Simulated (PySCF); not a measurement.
Ga(F)2(OH)(SH2) (F2GaH3OS), SMILES S.[OH][Ga]([F])[F] (of its parts, which are bonded in the computed structure), neutral, multiplicity 1.

Geometry optimised at PBE0-D3(BJ)/def2-SVP. The structure was generated by enumeration; whether it is a known compound was not checked. One conformer was computed; it need not be the lowest.

Method: PBE/def2-TZVP (PySCF).

The molecule is in vacuum.

```json
{
  "total_energy": "-2599.29805 hartree",
  "highest_occupied_level": "-7.16 eV",
  "lowest_empty_level": "-1.82 eV",
  "orbital_gap": "5.33 eV",
  "dipole_moment": "3.84 D",
  "quadrupole, principal values (traceless, Buckingham form, about the centre of nuclear charge)": "-9.82, -1.39, 11.22 D·Å",
  "mean_static_polarisability": "50.3 bohr³ (7.45 Å³)",
  "polarisability_principal_values": "44.8, 48.7, 57.3 bohr³"
}
```
